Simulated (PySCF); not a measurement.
pyrrole (C₄H₅N), singlet, geometry from GFN2-xTB; TPSS/6-31G* (PySCF).

Starting point, a job that works:

The PySCF input:
```python
from pyscf import gto, scf, dft

mol = gto.M(
    atom='''
H     0.023319   -0.005694    2.121335
N     0.012260   -0.002994    1.115307
C    -0.001043    1.107468    0.332876
C     0.008294   -1.109239    0.326823
C    -0.013699    0.707232   -0.974338
C    -0.007764   -0.701991   -0.978186
H    -0.000540    2.091539    0.758768
H     0.017096   -2.095581    0.747335
H    -0.025862    1.345969   -1.835154
H    -0.014564   -1.336098   -1.842478
''',
    basis='6-31g*',
    charge=0,
    spin=0,
    verbose=4,
)

mf = dft.RKS(mol)
mf.xc = 'tpss'
mf.kernel()
mf.analyze()
```

It converges to -210.19923 Eh.

Edit:
```diff
     atom='''
-H     0.023319   -0.005694    2.121335
-N     0.012260   -0.002994    1.115307
-C    -0.001043    1.107468    0.332876
-C     0.008294   -1.109239    0.326823
-C    -0.013699    0.707232   -0.974338
-C    -0.007764   -0.701991   -0.978186
-H    -0.000540    2.091539    0.758768
-H     0.017096   -2.095581    0.747335
-H    -0.025862    1.345969   -1.835154
-H    -0.014564   -1.336098   -1.842478
+H     0.02331855   -0.00569419    2.12133513
+N     0.01225989   -0.00299376    1.11530690
+C    -0.00104268    1.10746771    0.33287593
+C     0.00829435   -1.10923850    0.32682311
+C    -0.01369937    0.70723215   -0.97433836
+C    -0.00776355   -0.70199109   -0.97818631
+H    -0.00054049    2.09153871    0.75876769
+H     0.01709616   -2.09558146    0.74733455
+H    -0.02586159    1.34596924   -1.83515419
+H    -0,01456440   -1.33609757   -1.84247771
 ''',
```

What does the program do after this edit?

A coordinate of atom 10 has a decimal comma. The run doesn't converge: `SCF not converged.`.

Edit:
```diff
     atom='''
-H     0.023319   -0.005694    2.121335
-N     0.012260   -0.002994    1.115307
-C    -0.001043    1.107468    0.332876
-C     0.008294   -1.109239    0.326823
-C    -0.013699    0.707232   -0.974338
-C    -0.007764   -0.701991   -0.978186
-H    -0.000540    2.091539    0.758768
-H     0.017096   -2.095581    0.747335
-H    -0.025862    1.345969   -1.835154
-H    -0.014564   -1.336098   -1.842478
+H     0.04406567   -0.01076046    4.00874241
+N     0.02316783   -0.00565739    2.10762459
+C    -0.00197038    2.09281066    0.62904434
+C     0.01567405   -2.09615697    0.61760617
+C    -0.02588806    1.33647507   -1.84123265
+C    -0.01467098   -1.32657090   -1.84850422
+H    -0.00102138    3.95243534    1.43386313
+H     0.03230706   -3.96007503    1.41225762
+H    -0.04887132    2.54351324   -3.46793882
+H    -0.02752273   -2.52485848   -3.48177826
 ''',
```

What does the program do after this edit?

Coordinates in bohr were typed where the program reads ångström. The run doesn't converge: `SCF not converged.`.

Edit:
```diff
 mf.xc = 'tpss'
+mf.grids.level = 0
 mf.kernel()
```

What happens when this is run?

grids.level = 0 is too coarse. The run ends without an error, but with the wrong result: -210.27117 Eh against -210.19923 Eh for the correct input (-45.14 kcal/mol). Signs: electrons on the grid 36.029 in place of 36.000.

Edit:
```diff
     atom='''
-H     0.023319   -0.005694    2.121335
-N     0.012260   -0.002994    1.115307
-C    -0.001043    1.107468    0.332876
-C     0.008294   -1.109239    0.326823
-C    -0.013699    0.707232   -0.974338
-C    -0.007764   -0.701991   -0.978186
-H    -0.000540    2.091539    0.758768
-H     0.017096   -2.095581    0.747335
-H    -0.025862    1.345969   -1.835154
-H    -0.014564   -1.336098   -1.842478
+H     0.02331855   -0.00569419    2.12133513
+N     0.01225989   -0.00299376    1.11530690
+C    -0.00104268    1.10746771    0.33287593
+C     0.00829435   -1.10923850    0.32682311
+C    -0.01369937    0.70723215   -0.97433836
+C    -0.00776355   -0.70199109   -0.97818631
+H    -0.00054049    2.09153871    0.75876769
+H     0.01709616   -2.09558146    0.74733455
+H    -0.02586159    1.34596924   -1.83515419
+H    -0.01456440   -1.33609757   -1.84247771
+H    -0.01456440   -1.33609757   -1.84247771
 ''',
```

What does the program do after this edit?

The line of atom 10 was pasted twice. The program stops before any SCF cycle: `RuntimeError: Electron number 37 and spin 0 are not consistent`.
